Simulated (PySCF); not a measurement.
**Dipole response of At⁻ (astatine, charge -1)**

[Rn], closed-shell 1S. All numbers are calculated (PySCF 2.14, scalar relativity by spin-free X2C-1e, in aug-cc-pVQZ-DK3). Coupled (time-dependent) response in atomic units; α is the mean over directions.

```json
{"method": "PBE0", "mean α (bohr³)": "80.57", "C₆ (like pair)": "1288", "S(−4)": "1766"}
```

S(−4) is the Cauchy moment in α(ω) = α(0) + S(−4) ω² + …

α(iu) at PBE0:

| u (hartree) | α(iu) (bohr³) |
| --- | --- |
| 0 | 80.57 |
| 0.0500 | 76.52 |
| 0.100 | 67.36 |
| 0.200 | 48.54 |
| 0.300 | 35.10 |
| 0.500 | 20.28 |
| 0.750 | 12.05 |
| 1.00 | 8.107 |
| 1.50 | 4.565 |
| 2.00 | 3.020 |
| 3.00 | 1.656 |
| 5.00 | 0.7289 |

For an ion, C₆ is the dispersion term alone; charge-induced terms of lower order in 1/R come first.

Spin-orbit coupling, which splits the p, d and f shells strongly at this Z, is absent.
